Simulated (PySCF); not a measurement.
IAO charges from PBE0/pcSseg-1 densities (PySCF) at GFN2-xTB geometries, gas phase, one conformer each. Species are given as SMILES. The IAO scheme counts the electrons in orthogonalised intrinsic atomic orbitals, a minimal basis polarised so that it spans the occupied orbitals exactly.

Task: Rank these species by the highest charge on any of their hydrogens, highest value first.
A. `c1(C)[n-]nnc1`
B. `N#CCC[P@@H](=S)c1ccsc1`
C. `C=CC1C=CPC=C1`
D. `CC[Si@H](F)C1=CCOC1=O`

Result: B (+0.195 e), D (+0.175 e), C (+0.160 e), A (+0.128 e).

Task: For each of these, name the hydrogen and the heavy atom of highest charge and the atom of lowest charge, and give the mean charge of the hydrogens: `[N:1]#[C:2][CH2:3][CH2:4][P@@H:5](=[S:6])[c:7]1[cH:8][cH:9][s:10][cH:11]1`; `[CH3:1][CH2:2][Si@H:3]([F:4])[C:5]1=[CH:6][CH2:7][O:8][C:9]1=[O:10]`; `[CH3:1][C:2](=[O:3])[O:4][c:5]1[cH:6][cH:7][s:8][n:9]1`; `[CH2:1]=[CH:2][CH:3]1[CH:4]=[CH:5][PH:6][CH:7]=[CH:8]1`; `[CH2:1]=[CH:2][SiH2:3][Si@H:4]([F:5])[PH2:6]`; `[CH3:1][SiH2:2][Si@H:3]([SiH2:4][Cl:5])[SiH2:6][CH:7]=[O:8]`; `[CH2:1]=[C:2]1[CH:3]=[C:4]([Cl:5])[CH:6]=[C:7]1[C:8]#[N:9]`; `[CH3:1][CH:2]([CH3:3])[CH2:4][CH2:5][C:6](=[O:7])[F:8]`; `[CH3:1][c:2]1[cH:3][n:4][n:5][n-:6]1`.

Result: 
| SMILES | H of highest charge | its q (e) | heavy atom of highest charge | its q (e) | atom of lowest charge | its q (e) | mean q of all H (e) |
| --- | --- | --- | --- | --- | --- | --- | --- |
| N#CCC[P@@H](=S)c1ccsc1 | H on C3 (methylene hydrogen) | +0.195 | P5 (phosphorus bonded to 2 C, S and H) | +0.966 | S6 (sulfur bonded to P) | -0.593 | +0.152 |
| CC[Si@H](F)C1=CCOC1=O | H on C6 (vinylic hydrogen) | +0.175 | Si3 (fluorine-bound silicon) | +1.225 | C2 (sp3 carbon bound to silicon) | -0.560 | +0.124 |
| CC(=O)Oc1ccsn1 | H on C6 (aromatic hydrogen) | +0.198 | C2 or S8 | +0.533 | N9 (pyridine-type nitrogen) | -0.484 | +0.181 |
| C=CC1C=CPC=C1 | H on C5 or H on C7 (vinylic hydrogen) | +0.160 | P6 (phosphine phosphorus) | +0.385 | C5 or C7 (alkene CH carbon) | -0.358 | +0.132 |
| C=C[SiH2][Si@H](F)P | H on C2 (vinylic hydrogen) | +0.156 | Si4 (fluorine-bound silicon) | +0.761 | F5 (silicon-bound fluorine) | -0.545 | +0.016 |
| C[SiH2][Si@H]([SiH2]Cl)[SiH2]C=O | H on C1 (methyl hydrogen) | +0.164 | Si4 (chlorine-bound silicon) | +0.557 | C1 (Si-methyl carbon) | -0.700 | -0.004 |
| C=C1C=C(Cl)C=C1C#N | H on C6 (vinylic hydrogen) | +0.183 | C8 (nitrile carbon) | +0.137 | N9 (nitrile nitrogen) | -0.240 | +0.177 |
| CC(C)CCC(=O)F | H on C5 (methylene hydrogen) | +0.170 | C6 (acyl halide carbon) | +0.619 | C3 (methyl carbon) | -0.420 | +0.142 |
| Cc1cnn[n-]1 | H on C1 (methyl hydrogen) | +0.128 | C2 (substituted aromatic carbon) | -0.024 | C1 (benzylic-type carbon) | -0.418 | +0.119 |

'Or' marks atoms within 0.002 e of each other.

Timing: 9 timed runs behind this (PBE0/pcSseg-1 NMR shielding; inputs of 10 to 19 atoms) needed 10 s to 1.7 min of wall time each (median 43 s), on one thread of various Arm Neoverse processors (where recorded). Some hosts were shared with other jobs, which can slow a run.
